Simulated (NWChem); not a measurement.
System: AlH₂OF₃; SMILES of its parts O.[F][Al]([F])[F]

Input file for NWChem:

```
start job
memory heap 200 mb stack 900 mb global 1100 mb
geometry units angstroms noautoz
  Al     0.175010    -0.055908    -0.183671
  F      1.790553    -0.423295    -0.156243
  F     -0.899134    -1.306175    -0.436704
  F     -0.266100     1.462765    -0.712410
  O     -0.367221     0.251234     1.662677
  H     -0.721550     1.148009     1.759550
  H     -1.068128    -0.370644     1.910050
end
basis spherical
  * library def2-svp
end
dft
  xc xpbe96 cpbe96
  iterations 150
  mulliken
end
task dft energy
```

Excerpt of the output:

```
             Northwest Computational Chemistry Package (NWChem) 7.3.0
             --------------------------------------------------------

 C1  symmetry detected

                             Geometry "geometry" -> ""
                             -------------------------

 Output coordinates in angstroms (scale by  1.889725989 to convert to a.u.)

  No.       Tag          Charge          X              Y              Z
 ---- ---------------- ---------- -------------- -------------- --------------
    1 Al                  13.0000     0.00079212    -0.20285923    -0.17739861
    2 F                    9.0000     0.00115425    -1.72331298     0.48133120
    3 F                    9.0000    -1.42603485     0.35529886    -0.83588393
    4 F                    9.0000     1.42769042     0.35896128    -0.83224943
    5 O                    8.0000    -0.00336384     1.05792765     1.30845158
    6 H                    1.0000     0.77813602     1.62902699     1.26109824
    7 H                    1.0000    -0.78681117     1.62619729     1.25869044

 Effective nuclear repulsion energy (a.u.)     250.7357329021

  pbe96 is a nonlocal functional; adding pw91lda local functional.

                                 NWChem DFT Module
                                 -----------------

 Summary of "ao basis" -> "ao basis" (spherical)
 ------------------------------------------------------------------------------
       Tag                 Description            Shells   Functions and Types
 ---------------- ------------------------------  ------  ---------------------
 Al                         def2-svp                 8       18   4s3p1d
 F                          def2-svp                 6       14   3s2p1d
 O                          def2-svp                 6       14   3s2p1d
 H                          def2-svp                 3        5   2s1p

            General Information
            -------------------
          SCF calculation type: DFT
          Wavefunction type:  closed shell.
          No. of atoms     :     7
          No. of electrons :    50
           Alpha electrons :    25
            Beta electrons :    25
          Charge           :     0
          Spin multiplicity:     1
          Use of symmetry is: off; symmetry adaption is: off
          Maximum number of iterations: 150
          AO basis - number of functions:    84
                     number of shells:    38
          Convergence on energy requested:  1.00D-06
          Convergence on density requested:  1.00D-05
          Convergence on gradient requested:  5.00D-04

              XC Information
              --------------
          PerdewBurkeErnzerhof Exchange Functional  1.000
            Perdew 1991 LDA Correlation Functional  1.000 local
           PerdewBurkeErnz. Correlation Functional  1.000 non-local

             Grid Information
             ----------------
          Grid used for XC integration:  medium
          Radial quadrature: Mura-Knowles
          Angular quadrature: Lebedev.
          Tag              B.-S. Rad. Rad. Pts. Rad. Cut. Ang. Pts.
          ---              ---------- --------- --------- ---------
          Al                  1.25       88           8.0       590
          F                   0.50       49          10.0       434
          O                   0.60       49           7.0       434
          H                   0.35       45          10.0       434
          Grid pruning is: on
          Number of quadrature shells:   374
          Spatial weights used:  Erf1

      Superposition of Atomic Density Guess
      -------------------------------------

 Sum of atomic energies:        -615.35866320

      Non-variational initial energy
      ------------------------------

 Total energy =    -615.922600
 1-e energy   =   -1356.558179
 2-e energy   =     489.899847
 HOMO         =      -0.532415
 LUMO         =      -0.025592

     ---------------------------------------------
      Total Density - Mulliken Population Analysis
     ---------------------------------------------

    Atom       Charge   Shell Charges
 -----------   ------   -------------------------------------------------------
    1 Al  13    11.25   2.00  1.99  0.43  0.01  5.93  0.45  0.16  0.27
    2 F    9     9.67   1.99  1.15  0.79  3.56  2.18  0.00
    3 F    9     9.67   1.99  1.15  0.79  3.56  2.18  0.00
    4 F    9     9.67   1.99  1.15  0.79  3.56  2.18  0.00
    5 O    8     8.46   1.99  1.07  0.58  2.98  1.84  0.00
    6 H    1     0.64   0.51  0.07  0.06
    7 H    1     0.64   0.51  0.07  0.06

   convergence    iter        energy       DeltaE   RMS-Dens  Diis-err
 ---------------- ----- ----------------- --------- --------- ---------
 d= 0,ls=0.0,diis     1   -617.6150146649 -8.68D+02  2.47D-02  1.42D+00
 d= 0,ls=0.0,diis     2   -617.3432762080  2.72D-01  1.44D-02  5.07D+00
 d= 0,ls=0.0,diis     3   -617.7648937728 -4.22D-01  1.33D-03  2.59D-02
 d= 0,ls=0.0,diis     4   -617.7656487260 -7.55D-04  7.29D-04  1.59D-02
 d= 0,ls=0.0,diis     5   -617.7669826641 -1.33D-03  1.46D-04  7.87D-04
  Resetting Diis
 d= 0,ls=0.0,diis     6   -617.7670523597 -6.97D-05  1.31D-05  1.73D-06
 d= 0,ls=0.0,diis     7   -617.7670523721 -1.24D-08  2.04D-05  1.59D-06
 d= 0,ls=0.0,diis     8   -617.7670519581  4.14D-07  1.37D-05  6.58D-06
 d= 0,ls=0.0,diis     9   -617.7670525033 -5.45D-07  2.20D-07  5.51D-10

         Total DFT energy =     -617.767052503316
      One electron energy =    -1360.978898638217
           Coulomb energy =      551.538900021593
    Exchange-Corr. energy =      -59.062786788776
 Nuclear repulsion energy =      250.735732902084

 Numeric. integr. density =       49.999993390143

                       DFT Final Molecular Orbital Analysis
                       ------------------------------------

 Vector   23  Occ=2.000000D+00  E=-3.148377D-01
              MO Center=  2.7D-04,  2.6D-01, -7.3D-01, r^2= 2.7D+00
   Bfn.  Coefficient  Atom+Function         Bfn.  Coefficient  Atom+Function
  ----- ------------  ---------------      ----- ------------  ---------------
    38      0.366633  3 F  pz                52     -0.366415  4 F  pz
    41     -0.263603  3 F  pz                55      0.263508  4 F  pz
    51     -0.213972  4 F  py                37      0.212673  3 F  py
    36     -0.153209  3 F  px                50     -0.151666  4 F  px
    54      0.149656  4 F  py                40     -0.148765  3 F  py

 Vector   24  Occ=2.000000D+00  E=-3.084106D-01
              MO Center= -4.2D-03, -8.9D-01,  6.7D-02, r^2= 2.7D+00
   Bfn.  Coefficient  Atom+Function         Bfn.  Coefficient  Atom+Function
  ----- ------------  ---------------      ----- ------------  ---------------
    24      0.492494  2 F  pz                27     -0.342509  2 F  pz
    37     -0.218509  3 F  py                51     -0.217062  4 F  py
    38     -0.168232  3 F  pz                52     -0.165308  4 F  pz
    23      0.161819  2 F  py                40      0.154558  3 F  py
    54      0.153544  4 F  py                66      0.123732  5 O  pz

 Vector   25  Occ=2.000000D+00  E=-2.971753D-01
              MO Center= -1.8D-03, -5.2D-01, -2.8D-01, r^2= 3.1D+00
   Bfn.  Coefficient  Atom+Function         Bfn.  Coefficient  Atom+Function
  ----- ------------  ---------------      ----- ------------  ---------------
    22      0.435416  2 F  px                25     -0.311049  2 F  px
    37     -0.270248  3 F  py                51      0.268649  4 F  py
    40      0.195886  3 F  py                54     -0.194787  4 F  py
    36     -0.172737  3 F  px                50     -0.172649  4 F  px
    38      0.169770  3 F  pz                52     -0.169777  4 F  pz

 Vector   26  Occ=0.000000D+00  E=-5.062485D-02
              MO Center= -2.8D-03,  1.3D+00,  9.4D-01, r^2= 4.1D+00
   Bfn.  Coefficient  Atom+Function         Bfn.  Coefficient  Atom+Function
  ----- ------------  ---------------      ----- ------------  ---------------
    63      0.805756  5 O  s                 76     -0.601801  6 H  s
    81     -0.601406  7 H  s                  4     -0.520456  1 Al s
    62      0.251225  5 O  s                 68      0.213790  5 O  py
    65      0.177965  5 O  py                75     -0.167185  6 H  s
    80     -0.167213  7 H  s                 35      0.124832  3 F  s

 Vector   27  Occ=0.000000D+00  E= 1.739773D-02
              MO Center=  2.4D-03, -3.5D-01, -6.1D-01, r^2= 5.0D+00
   Bfn.  Coefficient  Atom+Function         Bfn.  Coefficient  Atom+Function
  ----- ------------  ---------------      ----- ------------  ---------------
     4      1.049743  1 Al s                 76     -0.395421  6 H  s
    81     -0.394289  7 H  s                 63      0.352418  5 O  s
    13     -0.289961  1 Al pz                21     -0.244361  2 F  s
    35     -0.222267  3 F  s                 49     -0.222615  4 F  s
    12     -0.192887  1 Al py                68      0.188115  5 O  py

 Vector   28  Occ=0.000000D+00  E= 3.348625D-02
              MO Center= -5.1D-03,  1.7D+00,  1.3D+00, r^2= 3.0D+00
   Bfn.  Coefficient  Atom+Function         Bfn.  Coefficient  Atom+Function
  ----- ------------  ---------------      ----- ------------  ---------------
    76      1.138386  6 H  s                 81     -1.139080  7 H  s
    67     -0.576394  5 O  px                64     -0.405487  5 O  px
    75      0.216193  6 H  s                 80     -0.216377  7 H  s
    11      0.059692  1 Al px                35      0.054198  3 F  s
    49     -0.054257  4 F  s                 17      0.039119  1 Al d  1

     ---------------------------------------------
      Total Density - Mulliken Population Analysis
     ---------------------------------------------

    Atom       Charge   Shell Charges
 -----------   ------   -------------------------------------------------------
    1 Al  13    12.12   2.00  1.98  0.58 -0.06  5.92  0.80  0.39  0.50
    2 F    9     9.37   1.99  1.12  0.80  3.34  2.11  0.00
    3 F    9     9.39   1.99  1.12  0.81  3.34  2.13  0.00
    4 F    9     9.39   1.99  1.12  0.81  3.34  2.13  0.00
    5 O    8     8.18   1.99  1.08  0.56  2.92  1.63  0.01
    6 H    1     0.78   0.66  0.06  0.07
    7 H    1     0.78   0.66  0.06  0.07

     -------------------------------------------
      Total Density - Lowdin Population Analysis
     -------------------------------------------

    Atom       Charge   Shell Charges
 -----------   ------   -------------------------------------------------------
    1 Al  13    12.70   2.00  1.92  0.44  0.14  5.81  0.95  0.57  0.87
    2 F    9     9.20   1.98  1.01  0.77  3.21  2.24  0.00
    3 F    9     9.22   1.98  1.01  0.77  3.22  2.25  0.00
    4 F    9     9.22   1.98  1.01  0.77  3.22  2.25  0.00
    5 O    8     7.90   1.97  0.84  0.54  2.71  1.84  0.02
    6 H    1     0.87   0.54  0.16  0.17
    7 H    1     0.87   0.54  0.16  0.17

     Multipole analysis of the density
     ---------------------------------

     L   x y z        total         alpha         beta         nuclear
     -   - - -        -----         -----         ----         -------
     0   0 0 0     -0.000000    -25.000000    -25.000000     50.000000

     1   1 0 0     -0.003242     -0.001621     -0.001621     -0.000000
     1   0 1 0      1.669806      0.834903      0.834903     -0.000000
     1   0 0 1      1.151571      0.575785      0.575785      0.000000

     2   2 0 0    -26.049363    -80.645563    -80.645563    135.241763
     2   1 1 0     -0.016530      0.006043      0.006043     -0.028615
     2   1 0 1     -0.011845      0.006287      0.006287     -0.024419
     2   0 2 0    -20.974585    -88.713226    -88.713226    156.451867
     2   0 1 1      5.680823     -2.187799     -2.187799     10.056421
     2   0 0 2    -22.958486    -68.415105    -68.415105    113.871725
```

Level: PBE/def2-SVP. Geometry: optimised at PBE0/def2-SVP.
